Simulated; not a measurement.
Hs VIII, configuration [Rn] 5f14 6d1.

Calculated with a radial shooting solver on a logarithmic mesh with Libxc functionals: non-relativistic Kohn-Sham, PBE, spin-polarised, spherical densities, point nucleus; open shells are filled with parallel spins first (spin-orbit coupling, left out, can overturn this in heavy ions); relativity is left out, which matters for an element this heavy.

Energy parts (hartree):
| part | energy |
|---|---|
| total | -37548.6812 |
| kinetic | 37542.4919 |
| electron-nucleus | -88722.7935 |
| Hartree | 14195.0552 |
| exchange-correlation | -563.4347 |

Orbitals (lengths in bohr, moments of r in powers of bohr):
[
 {"orbital": "1s down", "occ.": "1", "eigenvalue (hartree)": "-5153.729", "<r^4>": "1.716e-07", "<1/r>": "107.4", "<r^2>": "0.0002612"},
 {"orbital": "1s up", "occ.": "1", "eigenvalue (hartree)": "-5153.729", "<r^4>": "1.716e-07", "<1/r>": "107.4", "<r^2>": "0.0002612"},
 {"orbital": "2s up", "occ.": "1", "eigenvalue (hartree)": "-926.1969", "<r^4>": "0.00002616", "<1/r>": "25.65", "<r^2>": "0.003963"},
 {"orbital": "2s down", "occ.": "1", "eigenvalue (hartree)": "-926.1949", "<r^4>": "0.00002616", "<1/r>": "25.65", "<r^2>": "0.003963"},
 {"orbital": "2p up", "occ.": "3", "eigenvalue (hartree)": "-900.9840", "<r^4>": "0.00001607", "<1/r>": "25.71", "<r^2>": "0.002898"},
 {"orbital": "2p down", "occ.": "3", "eigenvalue (hartree)": "-900.9824", "<r^4>": "0.00001607", "<1/r>": "25.71", "<r^2>": "0.002898"},
 {"orbital": "3s up", "occ.": "1", "eigenvalue (hartree)": "-248.5996", "<r^4>": "0.0008005", "<1/r>": "10.25", "<r^2>": "0.02331"},
 {"orbital": "3s down", "occ.": "1", "eigenvalue (hartree)": "-248.5988", "<r^4>": "0.0008005", "<1/r>": "10.25", "<r^2>": "0.02331"},
 {"orbital": "3p up", "occ.": "3", "eigenvalue (hartree)": "-235.8161", "<r^4>": "0.0006831", "<1/r>": "10.22", "<r^2>": "0.02110"},
 {"orbital": "3p down", "occ.": "3", "eigenvalue (hartree)": "-235.8154", "<r^4>": "0.0006831", "<1/r>": "10.22", "<r^2>": "0.02110"},
 {"orbital": "3d up", "occ.": "5", "eigenvalue (hartree)": "-211.9204", "<r^4>": "0.0004215", "<1/r>": "10.19", "<r^2>": "0.01572"},
 {"orbital": "3d down", "occ.": "5", "eigenvalue (hartree)": "-211.9192", "<r^4>": "0.0004215", "<1/r>": "10.19", "<r^2>": "0.01572"},
 {"orbital": "4s up", "occ.": "1", "eigenvalue (hartree)": "-70.75984", "<r^4>": "0.01377", "<1/r>": "4.792", "<r^2>": "0.09905"},
 {"orbital": "4s down", "occ.": "1", "eigenvalue (hartree)": "-70.75873", "<r^4>": "0.01377", "<1/r>": "4.792", "<r^2>": "0.09905"},
 {"orbital": "4p up", "occ.": "3", "eigenvalue (hartree)": "-64.52256", "<r^4>": "0.01369", "<1/r>": "4.725", "<r^2>": "0.09783"},
 {"orbital": "4p down", "occ.": "3", "eigenvalue (hartree)": "-64.52134", "<r^4>": "0.01369", "<1/r>": "4.725", "<r^2>": "0.09783"},
 {"orbital": "4d up", "occ.": "5", "eigenvalue (hartree)": "-52.80559", "<r^4>": "0.01310", "<1/r>": "4.598", "<r^2>": "0.09343"},
 {"orbital": "4d down", "occ.": "5", "eigenvalue (hartree)": "-52.80407", "<r^4>": "0.01310", "<1/r>": "4.598", "<r^2>": "0.09343"},
 {"orbital": "4f up", "occ.": "7", "eigenvalue (hartree)": "-36.31789", "<r^4>": "0.01086", "<1/r>": "4.413", "<r^2>": "0.08055"},
 {"orbital": "4f down", "occ.": "7", "eigenvalue (hartree)": "-36.31645", "<r^4>": "0.01086", "<1/r>": "4.413", "<r^2>": "0.08055"},
 {"orbital": "5s up", "occ.": "1", "eigenvalue (hartree)": "-18.99098", "<r^4>": "0.2039", "<1/r>": "2.338", "<r^2>": "0.3838"},
 {"orbital": "5s down", "occ.": "1", "eigenvalue (hartree)": "-18.98828", "<r^4>": "0.2039", "<1/r>": "2.338", "<r^2>": "0.3838"},
 {"orbital": "5p up", "occ.": "3", "eigenvalue (hartree)": "-16.31826", "<r^4>": "0.2321", "<1/r>": "2.254", "<r^2>": "0.4063"},
 {"orbital": "5p down", "occ.": "3", "eigenvalue (hartree)": "-16.31556", "<r^4>": "0.2320", "<1/r>": "2.254", "<r^2>": "0.4063"},
 {"orbital": "5d up", "occ.": "5", "eigenvalue (hartree)": "-11.48950", "<r^4>": "0.3170", "<1/r>": "2.073", "<r^2>": "0.4651"},
 {"orbital": "5d down", "occ.": "5", "eigenvalue (hartree)": "-11.48649", "<r^4>": "0.3165", "<1/r>": "2.073", "<r^2>": "0.4649"},
 {"orbital": "6s up", "occ.": "1", "eigenvalue (hartree)": "-5.44898", "<r^4>": "3.883", "<1/r>": "1.055", "<r^2>": "1.677"},
 {"orbital": "5f up", "occ.": "7", "eigenvalue (hartree)": "-5.43025", "<r^4>": "0.7328", "<1/r>": "1.709", "<r^2>": "0.6637"},
 {"orbital": "5f down", "occ.": "7", "eigenvalue (hartree)": "-5.42435", "<r^4>": "0.7261", "<1/r>": "1.711", "<r^2>": "0.6613"},
 {"orbital": "6s down", "occ.": "1", "eigenvalue (hartree)": "-5.42173", "<r^4>": "3.859", "<1/r>": "1.058", "<r^2>": "1.671"},
 {"orbital": "6p up", "occ.": "3", "eigenvalue (hartree)": "-4.57659", "<r^4>": "5.265", "<1/r>": "0.9745", "<r^2>": "1.941"},
 {"orbital": "6p down", "occ.": "3", "eigenvalue (hartree)": "-4.54608", "<r^4>": "5.242", "<1/r>": "0.9771", "<r^2>": "1.936"},
 {"orbital": "6d up", "occ.": "1", "eigenvalue (hartree)": "-3.16726", "<r^4>": "11.00", "<1/r>": "0.8057", "<r^2>": "2.770"},
 {"orbital": "6d down", "occ.": "0", "eigenvalue (hartree)": "-3.13283", "<r^4>": "11.03", "<1/r>": "0.8064", "<r^2>": "2.772"}
]

The highest occupied level is 6d up at -86.186 eV. The spin density at the nucleus is -1.457 e/bohr^3 (1s -0.013, 2s -0.046, 3s -0.063, 4s 0.000, 5s 0.143, 6s -1.478). Virial ratio -V/T = 2.00016. The electron density at the nucleus is 9.141e+05 e/bohr^3.

Cost: the run behind this took 0.25 s of wall time on one thread (processor not recorded).
